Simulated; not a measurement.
Values are calculated unless marked as measured or tabulated.
Species: the protactinium ion Pa78+. Configuration: [Ne] 3s2 3p1.

Code: a radial shooting solver on a logarithmic mesh with Libxc functionals. Model: non-relativistic Kohn-Sham, LB94 model potential, spin-polarised, spherical densities, point nucleus; open shells are filled with parallel spins first (spin-orbit coupling, left out, can overturn this in heavy ions); relativity is left out, which matters for an element this heavy.

Energy parts (eV):
part                  energy
kinetic            460397.61
electron-nucleus  -947936.96
Hartree             32009.49
(The LB94 potential has no energy functional, so no total or exchange-correlation energy is given.)

Orbitals (lengths in bohr, moments of r in powers of bohr; r(max) is where P^2 peaks):
| orbital | occ. | eigenvalue (eV) | <r^2> | r(max) | <1/r> | <r> |
|---|---|---|---|---|---|---|
| 1s up | 1 | -105750.7 | 0.0003679 | 0.01103 | 90.51 | 0.01660 |
| 1s down | 1 | -105750.8 | 0.0003679 | 0.01103 | 90.51 | 0.01660 |
| 2s up | 1 | -24006.96 | 0.005498 | 0.05931 | 21.74 | 0.06860 |
| 2s down | 1 | -24007.38 | 0.005500 | 0.05932 | 21.73 | 0.06862 |
| 2p up | 3 | -23546.32 | 0.004026 | 0.04585 | 21.74 | 0.05780 |
| 2p down | 3 | -23543.51 | 0.004029 | 0.04586 | 21.73 | 0.05782 |
| 3s up | 1 | -10168.72 | 0.02888 | 0.1530 | 9.304 | 0.1595 |
| 3s down | 1 | -10156.25 | 0.02886 | 0.1529 | 9.315 | 0.1594 |
| 3p up | 1 | -9999.747 | 0.02579 | 0.1423 | 9.281 | 0.1496 |
| 3p down | 0 | -9989.915 | 0.02575 | 0.1421 | 9.295 | 0.1495 |
| 3d up | 0 | -9757.123 | 0.01868 | 0.1086 | 9.183 | 0.1276 |
| 3d down | 0 | -9754.832 | 0.01863 | 0.1084 | 9.194 | 0.1274 |
| 4s up | 0 | -5607.925 | 0.09339 | 0.2940 | 5.161 | 0.2881 |
| 4s down | 0 | -5601.996 | 0.09349 | 0.2941 | 5.158 | 0.2883 |

The highest occupied level is 3p up at -9999.7 eV. For comparison, the ionisation energy in NIST's Atomic Spectra Database is 11290 eV (theoretical). In exact Kohn-Sham theory the highest level is minus the ionisation energy, but local and semilocal functionals leave it too shallow, through self-interaction and a potential that decays too fast; potentials with the right tail come closer. Spin moment in Bohr magnetons: 1. Summed over all electrons, <r^2> = 0.1194 bohr^2, which gives a Langevin (diamagnetic) susceptibility term of -0.0946 x 10^-6 cm^3/mol. The electron density at the nucleus is 5.441e+05 e/bohr^3. The spin density at the nucleus is -6.71 e/bohr^3 (1s -10.23, 2s 23.89, 3s -20.37).

The run behind this took 0.09 s of wall time on one thread (processor not recorded).
